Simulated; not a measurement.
Reactions of `[CH3][SnH]([OH])[SH]`.

Program: an electronic-structure code. Geometries: PBE0-D4/def2-TZVP. ΔE: electronic, gas phase. CCSD(T)/CBS is the MP2 limit (def2-TZVPP, def2-QZVPP) plus CCSD(T) − MP2 in def2-TZVPP, frozen cores. This one scheme is used for every species. def2 core potentials past Kr. For Sn, V outer-core shells are correlated without core-valence functions, which leaves a few kJ/mol of doubt a bond. Scalar relativity is left out up to krypton. One conformer a species, not always the lowest.

**Question.** Order these by ΔE at CCSD(T)/CBS, lowest first. (Estimate.)
A. `[CH3][SnH]([OH])[SH]` + `CO[Si](C)(O)F` → `C[O][SnH]([CH3])[SH]` + `C[Si](O)(O)F`
B. `[CH3][SnH]([OH])[SH]` + `C[SiH2]N[PH][AlH2]` → `[CH3][SnH]([OH])[AlH2]` + `C[SiH2]NPS`
C. `[CH3][SnH]([OH])[SH]` + `[NH2][V](=[O])([F])[Cl]` → `[NH2][SnH]([OH])[SH]` + `[CH3][V](=[O])([F])[Cl]`
D. `[CH3][SnH]([OH])[SH]` + `FB(S)Cl` → `CSB(F)Cl` + `[OH][SnH2][SH]`
E. `[CH3][SnH]([OH])[SH]` + `BCN=C` → `C=[N][SnH]([CH3])[OH]` + `BCS`
F. `[CH3][SnH]([OH])[SH]` + `[CH3][Al]([CH3])[CH2]F` → `[CH3][SnH]([F])[SH]` + `[CH3][Al]([CH3])[CH2]O`
G. `[CH3][SnH]([OH])[SH]` + `O[SiH2][AlH2]` → `CO[SiH2][AlH2]` + `[OH][SnH2][SH]`

**Answer.** F (-29.1 kJ/mol), A (+0.7 kJ/mol), B (+39.4 kJ/mol), D (+47.7 kJ/mol), E (+69.2 kJ/mol), C (+82.0 kJ/mol), G (+95.7 kJ/mol).

Largest T1 diagnostic: 0.032, for `[NH2][V](=[O])([F])[Cl]`, so its coupled-cluster energy is less sure.

Wall times of runs on species here: PBE0-D4/def2-TZVP vibrational analysis (17 runs), 40 s to 4.6 min each. They ran on 2 to 4 threads of various AMD EPYC, Arm Neoverse and Intel Xeon processors (where recorded), plus one NVIDIA H100 GPU for one of the runs. Some shared hosts and GPUs; development build.
